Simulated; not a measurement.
Reaction (ligand exchange at a B–Se bond): `ClB[SeH]` + `[CH3][Al]([CH3])[OH]` → `[CH3][Al]([CH3])[O]BCl` + H₂Se

Gas-phase electronic energies from the program, PBE0-D4/def2-TZVP geometries. CCSD(T)/CBS is the MP2 limit (def2-TZVPP, def2-QZVPP) plus CCSD(T) − MP2 in def2-TZVPP, frozen cores. Functionals use def2-TZVPP. For Se outer-core shells are correlated without core-valence functions, which leaves a few kJ/mol of doubt a bond. Scalar relativity is left out up to krypton. Each species was taken in one conformer, which may not be the lowest. Close contacts that the SMILES don't draw, and that count in the energies: Cl···Al 2.55 Å in `[CH3][Al]([CH3])[O]BCl`.

CCSD(T)/CBS gives -0.90 eV.

Task: Another level gave -0.91 eV. Which?
A. ωB97M-V/def2-TZVPP
B. CCSD/def2-TZVPP
C. PBE-D4/def2-TZVPP
D. PBE/def2-TZVPP

Result: B. CCSD/def2-TZVPP -0.91, PBE-D4 -0.86, ωB97M-V -0.99, PBE -0.81 eV.

Largest T1 diagnostic among the species: 0.012.

The D4 term adds −0.07 eV with B3LYP and −0.04 eV with PBE0; it sums over pairs of atoms, weighted by their polarisabilities, and B3LYP, whose exchange is more repulsive, gets the larger term. From PBE to PBE0 (25 % exact exchange), in def2-TZVPP and without D4, ΔE moves by −0.04 eV.

B3LYP here is the variant with VWN-RPA as its local correlation; programs differ in this.

CCSD(T)/CBS has its own doubt, a few kJ/mol and more with outer-core shells, so smaller differences from it don't rank the levels.

Wall-clock times of runs on species here (3 to 13 atoms): PBE0-D4/def2-TZVPP single point (4 runs), 0.56 to 6.5 s each on 2 threads, plus one NVIDIA H100 GPU for one of the runs; PBE0-D4/def2-TZVP vibrational analysis (3 runs), 4.5 s to 4.7 min each on 2 threads. The processor was AMD EPYC 7R13 (where recorded). Some hosts and some GPUs were shared, so the times are rough. The program was a development build.
